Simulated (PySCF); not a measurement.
PySCF input file for C₄H₄BN, SMILES C#CB(N)C#C, ωB97X/def2-TZVP. Geometry optimised at r2SCAN-D4/def2-SVP. This is a generated structure with no PubChem entry under its InChIKey; it may be hypothetical. The values are those of a single conformer.

```python
import numpy as np
from pyscf import gto, scf, dft, lo
from pyscf.data import radii
from pyscf.prop.polarizability import rks as pol

mol = gto.M(
    atom='''
    C     0.00000000   -2.38664439   -0.98487840
    C     0.00000000   -1.33347348   -0.36638986
    B     0.00000000    0.00000000    0.39913287
    N     0.00000000   -0.00000000    1.79953406
    C     0.00000000    1.33347348   -0.36638986
    C     0.00000000    2.38664439   -0.98487840
    H     0.00000000   -3.31112648   -1.53396826
    H     0.00000000   -0.85325036    2.34537643
    H     0.00000000    0.85325035    2.34537643
    H     0.00000000    3.31112648   -1.53396826
    ''',
    basis='def2-TZVP',
    charge=0,
    spin=0,
    symmetry=True,
    max_memory=1600,
    verbose=4,
)
mf = dft.RKS(mol, xc='wb97x').density_fit(auxbasis='def2-universal-jkfit')
mf.grids.level = 3
mf.conv_tol = 1e-10
mf.max_cycle = 100
mf.kernel()
mf.analyze()

dm = mf.make_rdm1()
dma, dmb = (dm[0], dm[1]) if dm.ndim == 3 else (dm / 2, dm / 2)
S, Zs, sl = mol.intor('int1e_ovlp'), mol.atom_charges(), mol.aoslice_by_atom()[:, 2:]
def atom_sum(d, blocks=sl):
    return np.array([d[p0:p1].sum() for p0, p1 in blocks])
pop = {'Mulliken': (atom_sum(np.diag(dma @ S)), atom_sum(np.diag(dmb @ S)))}
for name, c in (('lowdin', lo.orth_ao(mol, 'lowdin', pre_orth_ao=None)), ('meta_lowdin', lo.orth_ao(mol, 'meta_lowdin'))):
    c = S @ c
    pop[name] = (atom_sum(np.diag(c.T @ dma @ c)), atom_sum(np.diag(c.T @ dmb @ c)))
orbo = mf.mo_coeff[:, mf.mo_occ > 0]
c = S @ lo.vec_lowdin(lo.iao.iao(mol, orbo), S)
ref = lo.iao.reference_mol(mol).aoslice_by_atom()[:, 2:]
pop['IAO'] = (atom_sum(np.diag(c.T @ dma @ c), ref), atom_sum(np.diag(c.T @ dmb @ c), ref))
for name, (a, b) in pop.items():
    print(name, 'charges', (Zs - a - b).round(4), 'spin', (a - b).round(4))
PS, RS = (dma + dmb) @ S, (dma - dmb) @ S
mayer = np.array([[(PS[a:b, c:d] * PS[c:d, a:b].T + RS[a:b, c:d] * RS[c:d, a:b].T).sum() for c, d in sl] for a, b in sl])
c = S @ lo.orth_ao(mol, 'lowdin', pre_orth_ao=None)
wa, wb = c.T @ dma @ c, c.T @ dmb @ c
wiberg = np.array([[2 * (wa[a:b, e:f]**2 + wb[a:b, e:f]**2).sum() for e, f in sl] for a, b in sl])
for i in range(mol.natm):
    for j in range(i):
        if max(mayer[i, j], wiberg[i, j]) > 0.1:
            print(f'bond order {mol.atom_symbol(j)}{j + 1}-{mol.atom_symbol(i)}{i + 1}: Mayer {mayer[i, j]:.3f}, Wiberg (Lowdin) {wiberg[i, j]:.3f}')
# multipoles about the centre of nuclear charge
Zn = np.array([gto.charge(mol.atom_pure_symbol(i)) for i in range(mol.natm)])
O = Zn @ mol.atom_coords() / Zn.sum()
R = mol.atom_coords() - O
with mol.with_common_orig(O):
    r, rr = mol.intor('int1e_r'), mol.intor('int1e_rr').reshape(3, 3, mol.nao, mol.nao)
dip = (Zs @ R - np.einsum('xij,ij->x', r, dma + dmb)) * 2.541746473
q2 = np.einsum('a,ax,ay->xy', Zs, R, R) - np.einsum('xyij,ij->xy', rr, dma + dmb)
quad = (1.5 * q2 - 0.5 * np.trace(q2) * np.eye(3)) * 1.3450342
print('dipole / D', dip.round(4), 'traceless quadrupole (Buckingham) / D A', quad.round(4))
# charges fitted to the electrostatic potential on shells of 1.4 to 2.0 van der Waals radii
rv = radii.VDW[Zn]
leb = dft.LebedevGrid.MakeAngularGrid(50)[:, :3]
pts = np.vstack([p for s in (1.4, 1.6, 1.8, 2.0) for i in range(mol.natm) for p in [mol.atom_coord(i) + s * rv[i] * leb]
                 for p in [p[(np.linalg.norm(p[:, None] - mol.atom_coords(), axis=2) >= s * rv - 1e-6).all(1)]]])
A = 1 / np.linalg.norm(pts[:, None] - mol.atom_coords(), axis=2)
V = A @ Zs - np.hstack([np.einsum('gij,ij->g', mol.intor('int1e_grids', grids=p), dma + dmb) for p in np.array_split(pts, 40)])
n = mol.natm
esp = np.linalg.solve(np.block([[A.T @ A, np.ones((n, 1))], [np.ones((1, n)), np.zeros((1, 1))]]), np.r_[A.T @ V, mol.charge])[:n]
print('ESP charges', esp.round(4))
p = pol.Polarizability(mf)
p.max_cycle_cphf = 60
try:
    alpha = p.polarizability()
except RuntimeError as err:
    print('polarisability failed:', err)
```

Output:

```
PySCF version 2.14.0

[INPUT] verbose = 4
[INPUT] num. atoms = 10
[INPUT] num. electrons = 40
[INPUT] charge = 0
[INPUT] spin (= nelec alpha-beta = 2S) = 0
[INPUT] symmetry True subgroup None
[INPUT] Mole.unit = angstrom
[INPUT] Symbol           X                Y                Z      unit          X                Y                Z       unit  Magmom
[INPUT]  1 C      0.000000000000  -2.386644390000  -0.984878400000 AA    0.000000000000  -4.510104253830  -1.861150442000 Bohr   0.0
[INPUT]  2 C      0.000000000000  -1.333473480000  -0.366389860000 AA    0.000000000000  -2.519899671571  -0.692376490218 Bohr   0.0
[INPUT]  3 B      0.000000000000   0.000000000000   0.399132870000 AA    0.000000000000   0.000000000000   0.754251811612 Bohr   0.0
[INPUT]  4 N      0.000000000000   0.000000000000   1.799534060000 AA    0.000000000000   0.000000000000   3.400626525227 Bohr   0.0
[INPUT]  5 C      0.000000000000   1.333473480000  -0.366389860000 AA    0.000000000000   2.519899671571  -0.692376490218 Bohr   0.0
[INPUT]  6 C      0.000000000000   2.386644390000  -0.984878400000 AA    0.000000000000   4.510104253830  -1.861150442000 Bohr   0.0
[INPUT]  7 H      0.000000000000  -3.311126480000  -1.533968260000 AA    0.000000000000  -6.257122210995  -2.898779895176 Bohr   0.0
[INPUT]  8 H      0.000000000000  -0.853250360000   2.345376430000 AA    0.000000000000  -1.612409496087   4.432119111710 Bohr   0.0
[INPUT]  9 H      0.000000000000   0.853250350000   2.345376430000 AA    0.000000000000   1.612409477189   4.432119111710 Bohr   0.0
[INPUT] 10 H      0.000000000000   3.311126480000  -1.533968260000 AA    0.000000000000   6.257122210995  -2.898779895176 Bohr   0.0

nuclear repulsion = 159.314888200927
point group symmetry = C2v
symmetry origin: [ 0.00000000e+00 -4.72431516e-10 -4.72431605e-10]
symmetry axis x: [-1. -0. -0.]
symmetry axis y: [ 0.00000000e+00  1.00000000e+00 -3.86702682e-10]
symmetry axis z: [0.00000000e+00 3.86702682e-10 1.00000000e+00]
[...]
MO #182 (B1 #33), energy= 4.41167162546128 occ= 0
MO #183 (B2 #57), energy= 4.42223249402798 occ= 0
MO #184 (A1 #69), energy= 4.53637619728005 occ= 0
MO #185 (B2 #58), energy= 4.56596603546582 occ= 0
MO #186 (A2 #26), energy= 4.59616596248294 occ= 0
MO #187 (B1 #34), energy= 4.66000737838241 occ= 0
MO #188 (A1 #70), energy= 4.7057191729288 occ= 0
MO #189 (A2 #27), energy= 4.75320095322195 occ= 0
MO #190 (B1 #35), energy= 4.85969372628244 occ= 0
MO #191 (B2 #59), energy= 4.89108445351471 occ= 0
MO #192 (A2 #28), energy= 4.93055719874061 occ= 0
MO #193 (B2 #60), energy= 5.0087687023692 occ= 0
MO #194 (A1 #71), energy= 5.01679369296655 occ= 0
MO #195 (B1 #36), energy= 5.04037978551295 occ= 0
MO #196 (A1 #72), energy= 5.04785443837333 occ= 0
MO #197 (A1 #73), energy= 5.13220552564123 occ= 0
MO #198 (B2 #61), energy= 5.22554420186991 occ= 0
MO #199 (A1 #74), energy= 5.27316856267445 occ= 0
MO #200 (B2 #62), energy= 5.40967047429842 occ= 0
MO #201 (B2 #63), energy= 5.45417724383778 occ= 0
MO #202 (B2 #64), energy= 5.56100701336626 occ= 0
MO #203 (A1 #75), energy= 5.561476890792 occ= 0
MO #204 (A1 #76), energy= 5.95424502052948 occ= 0
MO #205 (A1 #77), energy= 15.9504125635013 occ= 0
MO #206 (B2 #65), energy= 22.2993796663604 occ= 0
MO #207 (A1 #78), energy= 22.3468306460694 occ= 0
MO #208 (B2 #66), energy= 22.9742608818955 occ= 0
MO #209 (A1 #79), energy= 23.3200927414921 occ= 0
MO #210 (A1 #80), energy= 31.9094016539471 occ= 0
 ** Mulliken pop on meta-lowdin orthogonal AOs  **
 ** Mulliken pop  **
pop of  0 C 1s            1.99991
pop of  0 C 2s            1.01473
pop of  0 C 3s            0.00490
pop of  0 C 4s            0.00061
pop of  0 C 5s            0.00016
pop of  0 C 2px           0.94812
pop of  0 C 2py           1.11945
pop of  0 C 2pz           1.06088
pop of  0 C 3px           0.00045
pop of  0 C 3py           0.00384
pop of  0 C 3pz           0.00187
pop of  0 C 4px           0.00046
pop of  0 C 4py           0.00146
pop of  0 C 4pz           0.00096
pop of  0 C 3dxy          0.00033
pop of  0 C 3dyz          0.00190
pop of  0 C 3dz^2         0.00034
pop of  0 C 3dxz          0.00013
pop of  0 C 3dx2-y2       0.00140
pop of  0 C 4dxy          0.00017
pop of  0 C 4dyz          0.00012
pop of  0 C 4dz^2         0.00013
pop of  0 C 4dxz          0.00005
pop of  0 C 4dx2-y2       0.00009
pop of  0 C 4f-3          0.00084
pop of  0 C 4f-2          0.00014
pop of  0 C 4f-1          0.00037
pop of  0 C 4f+0          0.00061
pop of  0 C 4f+1          0.00000
pop of  0 C 4f+2          0.00169
pop of  0 C 4f+3          0.00014
pop of  1 C 1s            1.99991
pop of  1 C 2s            0.99942
pop of  1 C 3s            0.00484
pop of  1 C 4s            0.00051
pop of  1 C 5s            0.00017
pop of  1 C 2px           0.98854
pop of  1 C 2py           1.10092
pop of  1 C 2pz           1.00553
pop of  1 C 3px           0.00080
pop of  1 C 3py           0.00318
pop of  1 C 3pz           0.00286
pop of  1 C 4px           0.00013
pop of  1 C 4py           0.00109
pop of  1 C 4pz           0.00066
pop of  1 C 3dxy          0.00028
pop of  1 C 3dyz          0.00224
pop of  1 C 3dz^2         0.00036
pop of  1 C 3dxz          0.00016
pop of  1 C 3dx2-y2       0.00161
pop of  1 C 4dxy          0.00029
pop of  1 C 4dyz          0.00016
pop of  1 C 4dz^2         0.00029
pop of  1 C 4dxz          0.00007
pop of  1 C 4dx2-y2       0.00014
pop of  1 C 4f-3          0.00064
pop of  1 C 4f-2          0.00023
pop of  1 C 4f-1          0.00035
pop of  1 C 4f+0          0.00049
pop of  1 C 4f+1          0.00001
pop of  1 C 4f+2          0.00126
pop of  1 C 4f+3          0.00027
pop of  2 B 1s            1.99972
pop of  2 B 2s            0.72853
pop of  2 B 3s            0.00404
pop of  2 B 4s            0.00066
pop of  2 B 5s            0.00125
pop of  2 B 2px           0.47346
pop of  2 B 2py           0.84544
pop of  2 B 2pz           0.76305
pop of  2 B 3px           0.00094
pop of  2 B 3py           0.00690
pop of  2 B 3pz           0.00776
pop of  2 B 4px           0.00025
pop of  2 B 4py           0.00234
pop of  2 B 4pz           0.00193
pop of  2 B 3dxy          0.00043
pop of  2 B 3dyz          0.00138
pop of  2 B 3dz^2         0.00137
pop of  2 B 3dxz          0.00392
pop of  2 B 3dx2-y2       0.00138
pop of  2 B 4dxy          0.00003
pop of  2 B 4dyz          0.00051
pop of  2 B 4dz^2         0.00022
pop of  2 B 4dxz          0.00005
pop of  2 B 4dx2-y2       0.00015
pop of  2 B 4f-3          0.00046
pop of  2 B 4f-2          0.00007
pop of  2 B 4f-1          0.00018
pop of  2 B 4f+0          0.00049
pop of  2 B 4f+1          0.00008
pop of  2 B 4f+2          0.00055
pop of  2 B 4f+3          0.00029
pop of  3 N 1s            1.99993
pop of  3 N 2s            1.22806
pop of  3 N 3s            0.00189
pop of  3 N 4s            0.00088
pop of  3 N 5s            0.00001
pop of  3 N 2px           1.62316
pop of  3 N 2py           1.24002
pop of  3 N 2pz           1.30938
pop of  3 N 3px           0.01255
pop of  3 N 3py           0.00234
pop of  3 N 3pz           0.00115
pop of  3 N 4px           0.00024
pop of  3 N 4py           0.00088
pop of  3 N 4pz           0.00035
pop of  3 N 3dxy          0.00003
pop of  3 N 3dyz          0.00135
pop of  3 N 3dz^2         0.00155
pop of  3 N 3dxz          0.00002
pop of  3 N 3dx2-y2       0.00225
pop of  3 N 4dxy          0.00001
pop of  3 N 4dyz          0.00027
pop of  3 N 4dz^2         0.00016
pop of  3 N 4dxz          0.00004
pop of  3 N 4dx2-y2       0.00011
pop of  3 N 4f-3          0.00035
pop of  3 N 4f-2          0.00000
pop of  3 N 4f-1          0.00013
pop of  3 N 4f+0          0.00082
pop of  3 N 4f+1          0.00018
pop of  3 N 4f+2          0.00070
pop of  3 N 4f+3          0.00016
pop of  4 C 1s            1.99991
pop of  4 C 2s            0.99942
pop of  4 C 3s            0.00484
pop of  4 C 4s            0.00051
pop of  4 C 5s            0.00017
pop of  4 C 2px           0.98854
pop of  4 C 2py           1.10092
pop of  4 C 2pz           1.00553
pop of  4 C 3px           0.00080
pop of  4 C 3py           0.00318
pop of  4 C 3pz           0.00286
pop of  4 C 4px           0.00013
pop of  4 C 4py           0.00109
pop of  4 C 4pz           0.00066
pop of  4 C 3dxy          0.00028
pop of  4 C 3dyz          0.00224
pop of  4 C 3dz^2         0.00036
pop of  4 C 3dxz          0.00016
pop of  4 C 3dx2-y2       0.00161
pop of  4 C 4dxy          0.00029
pop of  4 C 4dyz          0.00016
pop of  4 C 4dz^2         0.00029
pop of  4 C 4dxz          0.00007
pop of  4 C 4dx2-y2       0.00014
pop of  4 C 4f-3          0.00064
pop of  4 C 4f-2          0.00023
pop of  4 C 4f-1          0.00035
pop of  4 C 4f+0          0.00049
pop of  4 C 4f+1          0.00001
pop of  4 C 4f+2          0.00126
pop of  4 C 4f+3          0.00027
pop of  5 C 1s            1.99991
pop of  5 C 2s            1.01473
pop of  5 C 3s            0.00490
pop of  5 C 4s            0.00061
pop of  5 C 5s            0.00016
pop of  5 C 2px           0.94812
pop of  5 C 2py           1.11945
pop of  5 C 2pz           1.06088
pop of  5 C 3px           0.00045
pop of  5 C 3py           0.00384
pop of  5 C 3pz           0.00187
pop of  5 C 4px           0.00046
pop of  5 C 4py           0.00146
pop of  5 C 4pz           0.00096
pop of  5 C 3dxy          0.00033
pop of  5 C 3dyz          0.00190
pop of  5 C 3dz^2         0.00034
pop of  5 C 3dxz          0.00013
pop of  5 C 3dx2-y2       0.00140
pop of  5 C 4dxy          0.00017
pop of  5 C 4dyz          0.00012
pop of  5 C 4dz^2         0.00013
pop of  5 C 4dxz          0.00005
pop of  5 C 4dx2-y2       0.00009
pop of  5 C 4f-3          0.00084
pop of  5 C 4f-2          0.00014
pop of  5 C 4f-1          0.00037
pop of  5 C 4f+0          0.00061
pop of  5 C 4f+1          0.00000
pop of  5 C 4f+2          0.00169
pop of  5 C 4f+3          0.00014
pop of  6 H 1s            0.81489
pop of  6 H 2s            0.00730
pop of  6 H 3s            0.00382
pop of  6 H 2px           0.00008
pop of  6 H 2py           0.00088
pop of  6 H 2pz           0.00038
pop of  7 H 1s            0.73854
pop of  7 H 2s            0.00592
pop of  7 H 3s            0.00424
pop of  7 H 2px           0.00118
pop of  7 H 2py           0.00053
pop of  7 H 2pz           0.00019
pop of  8 H 1s            0.73854
pop of  8 H 2s            0.00592
pop of  8 H 3s            0.00424
pop of  8 H 2px           0.00118
pop of  8 H 2py           0.00053
pop of  8 H 2pz           0.00019
pop of  9 H 1s            0.81489
pop of  9 H 2s            0.00730
pop of  9 H 3s            0.00382
pop of  9 H 2px           0.00008
pop of  9 H 2py           0.00088
pop of  9 H 2pz           0.00038
 [note: PySCF takes these on meta-Lowdin orbitals]
 ** Mulliken atomic charges  **
charge of    0C =     -0.16625
charge of    1C =     -0.11738
charge of    2B =      0.15216
charge of    3N =     -0.42899
charge of    4C =     -0.11738
charge of    5C =     -0.16625
charge of    6H =      0.17266
charge of    7H =      0.24939
charge of    8H =      0.24939
charge of    9H =      0.17266
Dipole moment(X, Y, Z, Debye):  0.00000, -0.00000,  1.43145
Mulliken charges [-0.2941 -0.1601  0.4442 -0.4703 -0.1601 -0.2941  0.2132  0.254   0.254
  0.2132] spin [0. 0. 0. 0. 0. 0. 0. 0. 0. 0.]
lowdin charges [-0.0556 -0.001  -0.6244  0.0951 -0.001  -0.0556  0.1314  0.1899  0.1899
  0.1314] spin [0. 0. 0. 0. 0. 0. 0. 0. 0. 0.]
meta_lowdin charges [-0.1663 -0.1174  0.1522 -0.429  -0.1174 -0.1663  0.1727  0.2494  0.2494
  0.1727] spin [0. 0. 0. 0. 0. 0. 0. 0. 0. 0.]
IAO charges [-0.1937 -0.1426  0.2416 -0.5407 -0.1426 -0.1937  0.2018  0.2841  0.2841
  0.2018] spin [0. 0. 0. 0. 0. 0. 0. 0. 0. 0.]
bond order C1-C2: Mayer 3.045, Wiberg (Lowdin) 2.892
bond order C1-B3: Mayer 0.115, Wiberg (Lowdin) 0.368
bond order C2-B3: Mayer 0.942, Wiberg (Lowdin) 1.171
bond order C2-N4: Mayer -0.001, Wiberg (Lowdin) 0.139
bond order B3-N4: Mayer 1.383, Wiberg (Lowdin) 1.811
bond order C2-C5: Mayer -0.034, Wiberg (Lowdin) 0.135
bond order B3-C5: Mayer 0.942, Wiberg (Lowdin) 1.171
bond order N4-C5: Mayer -0.001, Wiberg (Lowdin) 0.139
bond order B3-C6: Mayer 0.115, Wiberg (Lowdin) 0.368
bond order C5-C6: Mayer 3.045, Wiberg (Lowdin) 2.892
bond order C1-H7: Mayer 0.906, Wiberg (Lowdin) 0.917
bond order C2-H7: Mayer 0.055, Wiberg (Lowdin) 0.119
bond order B3-H8: Mayer 0.018, Wiberg (Lowdin) 0.131
bond order N4-H8: Mayer 0.911, Wiberg (Lowdin) 0.889
bond order B3-H9: Mayer 0.018, Wiberg (Lowdin) 0.131
bond order N4-H9: Mayer 0.911, Wiberg (Lowdin) 0.889
bond order C5-H10: Mayer 0.055, Wiberg (Lowdin) 0.119
bond order C6-H10: Mayer 0.906, Wiberg (Lowdin) 0.917
dipole / D [ 0.     -0.      1.4315] traceless quadrupole (Buckingham) / D A [[-11.179    0.       0.    ]
 [  0.       7.1488  -0.    ]
 [  0.      -0.       4.0302]]
ESP charges [-0.3378 -0.235   0.7627 -1.1013 -0.235  -0.3378  0.3012  0.4409  0.4409
  0.3012]
Isotropic polarizability 63.8025877885
Polarizability anisotropy 42.0713918934
```

Self-consistency was reached.
